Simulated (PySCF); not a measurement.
C3H4Cl2Ge, SMILES ClC1=[CH][Ge@H]([Cl])[CH2]1. Heavy atoms are numbered as in [Cl:1][C:2]1=[CH:3][Ge@H:4]([Cl:5])[CH2:6]1. Hydrogens are named by the atom that carries them.

Coordinates come from a PBE-D3(BJ)/def2-SVP optimisation. The structure was generated by enumeration; whether it is a known compound was not checked.

All values below come from CAM-B3LYP/def2-TZVP (PySCF).

Atomic charges (e), one atom of each kind:

```csv
atom,Mulliken,meta-Löwdin,IAO
Cl1,-0.08,-0.05,-0.03
C2,[?],0.05,0.02
C3 (CH),-0.27,-0.35,-0.42
Ge4 (GeH),0.45,0.73,0.85
Cl5,[?],-0.32,-0.33
C6 (CH2),-0.35,-0.40,-0.50
H on C3,[?],0.14,0.17
H on Ge4,0.02,-0.05,-0.08
H on C6,[?],0.13,0.16
```

Question: Fill in the missing entries. (The exact figures need the calculation; the answer reports its results.)

Answer: 
- C2, Mulliken: 0.07
- Cl5, Mulliken: -0.30
- H on C3, Mulliken: 0.16
- H on C6, Mulliken: 0.15
